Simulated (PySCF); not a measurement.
Work out the structure from these simulated measurements.

Formula: C7H12OSi2.

| Property | Result |
| --- | --- |
| Rotational structure | rotational constants A, B, C: 2.933, 0.388, 0.384 GHz [GFN2-xTB] |
| NMR, other nuclei | isotropic shieldings of nuclei other than C and H, by class: 349 (1 O), 373 (1 Si), 419 (1 Si) ppm [GIAO PBE0/pcSseg-1] |
| 13C NMR | chemical shifts (computed TMS as zero) by class: 141.0 (2 C), 135.5 (1 C), 134.5 (1 C), 133.2 (2 C), 56.1 (1 C) ppm [GIAO PBE0/pcSseg-1] |
| Dipole | 1.13 D [PBE0/pcSseg-1] |
| 1H NMR | chemical shifts (computed TMS as zero) by class: 7.74 (2 H), 7.55 (2 H), 7.55 (1 H), 5.14 (2 H), 4.71 (2 H), 3.71 (3 H) ppm [GIAO PBE0/pcSseg-1] |

Gas-phase values; electronic properties from PySCF, density fitting. Levels stand in brackets. Geometry: GFN2-xTB, one conformer, isolated molecule. NMR classes are plain means over equivalent atoms (diastereotopic ones count apart unless rotation or inversion swaps them), as if these changed places fast.

**Question.** Propose a structure and show how it fits.

**Answer.** Numbering: `[CH3:1][O:2][SiH2:3][SiH2:4][c:5]1[cH:6][cH:7][cH:8][cH:9][cH:10]1`. Its formula, C7H12OSi2, gives 4 degrees of unsaturation: 1 ring and 3 π bonds in the structure found (Kekulé form). 7 carbons fall into 5 classes; from least to most shielded: aromatic CH carbon [C6/C10] (141.0 ppm, 2 C), substituted aromatic carbon [C5] (135.5 ppm), aromatic CH carbon [C8] (134.5 ppm), aromatic CH carbon [C7/C9] (133.2 ppm, 2 C), methoxy carbon [C1] (56.1 ppm). Hydrogen classes from least to most shielded: 2 H on the ortho carbons, C6/C10 (7.74 ppm), 2 H on the meta carbons, C7/C9 (7.55 ppm), 1 H on the para carbon, C8 (7.55 ppm), 2 H on an oxygen-bound silicon, Si3 (5.14 ppm), 2 H on an SiH2 silicon, Si4 (4.71 ppm), 3 H on a methoxy carbon, C1 (3.71 ppm). The other shieldings belong to: 349 ppm, silyl ether oxygen [O2]; 373 ppm, oxygen-bound silicon [Si3]; 419 ppm, SiH2 silicon [Si4]. The optimised geometry has point group Cs and is an asymmetric top. Structure: `CO[SiH2][SiH2]c1ccccc1`. Computed isomers that give other values at the same levels: `[SiH3]Cc1cccc(O[SiH3])c1` (13C chemical shifts (computed TMS as zero) by class: 162.6 (1 C), 148.6 (1 C), 134.9 (1 C), 125.6 (1 C), 124.3 (1 C), 114.9 (1 C), 21.4 (1 C) ppm); `C=C[SiH2]CC1=CC(=O)[SiH2]C1` (13C chemical shifts (computed TMS as zero) by class: 232.2 (1 C), 185.1 (1 C), 146.9 (1 C), 144.9 (1 C), 138.8 (1 C), 30.2 (1 C), 17.7 (1 C) ppm); `C=C[Si@H](C#CC)C(=C)O[SiH3]` (13C chemical shifts (computed TMS as zero) by class: 170.0 (1 C), 143.7 (1 C), 141.9 (1 C), 113.3 (1 C), 107.3 (1 C), 83.5 (1 C), 6.1 (1 C) ppm). The assignments are read from this structure; whether some other isomer fits the data as well wasn't checked.

Conformer computed: `[CH3:1][O:2][SiH2:3][SiH2:4][c:5]1[cH:6][cH:7][cH:8][cH:9][cH:10]1`: C1–O2–Si3–Si4 180°, O2–Si3–Si4–C5 180°, Si3–Si4–C5–C6 -89°.

Time and hardware: 4 timed runs behind this (PBE0/pcSseg-1 NMR shielding; inputs of 22 atoms) needed 57 s to 4 min of wall time each, on one thread of various Arm Neoverse and Intel Xeon processors. The hosts were shared, so the times are rough.
